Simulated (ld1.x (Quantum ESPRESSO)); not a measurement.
niobium (Nb) ultrasoft: all-electron and pseudo phase curves

```
Element                 : niobium
Generator               : ld1.x (Quantum ESPRESSO) 7.5
Type                    : ultrasoft
Functional              : PBE
Relativity              : scalar-relativistic
Frozen core             : [Ar] 3d10
Valence charge          : 13
Reference configuration : 4s2 4p6 4d4.5 5s0.5 5p0
Partial waves           : 4s (bound): rcut 1.85, rcutus 2.15 bohr; 5s (bound): rcut 1.85, rcutus 2.15 bohr; 4p (bound): rcut 1.75, rcutus 2.35 bohr; 5p (bound, empty): rcut 1.75, rcutus 2.35 bohr; 4d (bound): rcut 1.50, rcutus 2.05 bohr; 4d channel at -0.02 Ry: rcut 1.50, rcutus 2.05 bohr
Local potential         : all-electron potential smoothed inside 2.10 bohr (lloc = -1)
Core correction         : a·sin(br)/r model core inside 1.05 bohr
Augmentation charge     : PSQ, inside the norm-conserving radii
```

The phase is arctan(r·u′/u) with u = r·R(r), unwrapped; energies in Ry, scanned from -6 to 5 Ry. A pole is an energy at which the radial function vanishes at the test radius. The pseudo phase is shifted by a multiple of π to meet the all-electron one at the reference energy, and phase errors are pseudo minus all-electron; the curves can meet again beyond the range given. Levels narrower than the energy grid can be missing from the lists of poles.

**Question.** For each channel, where are the poles, and over which energies does the pseudopotential scatter like the atom?

**Answer.**

```csv
channel,radius (bohr),reference energy (Ry),"poles, all-electron","poles, pseudo",unbroken range about the reference energy with phases within 0.05 rad,phase error 1 Ry above the reference energy (rad)
s,2.54,-0.27,"-4.15, 3.52","-4.15, 3.62",the whole range,+0.003
p,2.54,-0.07,"-2.29, 4.84","-2.31, 1.10",-0.9 to 0.3,-1.926
d,2.54,-0.18,0.58,0.58,below 3.4,-0.000
```

The ghost test of this file was not conclusive. Its overlap operator is not positive definite in a basis up to 400 Ry (lowest eigenvalue p -2.42), so the file is unfit for use: the generalised eigenproblem breaks down once the basis is large enough, and its test numbers describe a broken file.

Phases in the p channel:

```
E (Ry)  all-electron  pseudo
 -6.00         1.395   1.424
 -5.74         1.390   1.423
 -5.48         1.384   1.421
 -5.22         1.378   1.419
 -4.96         1.371   1.417
 -4.70         1.362   1.415
 -4.44         1.352   1.414
 -4.18         1.341   1.414
 -3.92         1.326   1.414
 -3.66         1.306   1.415
 -3.40         1.276   1.419
 -3.14         1.223   1.429
 -2.88         1.088   1.452
 -2.62        -0.016   1.516
 -2.36        -1.506  -0.792
 -2.10        -1.669  -2.052
 -1.84        -1.733  -1.930
 -1.58        -1.773  -1.901
 -1.32        -1.806  -1.895
 -1.06        -1.839  -1.899
 -0.80        -1.873  -1.912
 -0.54        -1.912  -1.933
 -0.28        -1.960  -1.966
 -0.02        -2.023  -2.023
  0.24        -2.109  -2.144
  0.50        -2.234  -2.545
  0.76        -2.430  -4.086
  1.02        -2.748  -4.653
  1.28        -3.212  -4.804
  1.54        -3.684  -4.876
  1.80        -4.017  -4.924
  2.06        -4.222  -4.960
  2.32        -4.352  -4.993
  2.58        -4.440  -5.024
  2.84        -4.503  -5.056
  3.10        -4.550  -5.089
  3.36        -4.587  -5.126
  3.62        -4.617  -5.168
  3.88        -4.643  -5.217
  4.14        -4.665  -5.275
  4.40        -4.684  -5.344
  4.66        -4.701  -5.429
  4.92        -4.717  -5.535
```

The run behind this took 1.1 s (wall time) on one thread (processor not recorded).
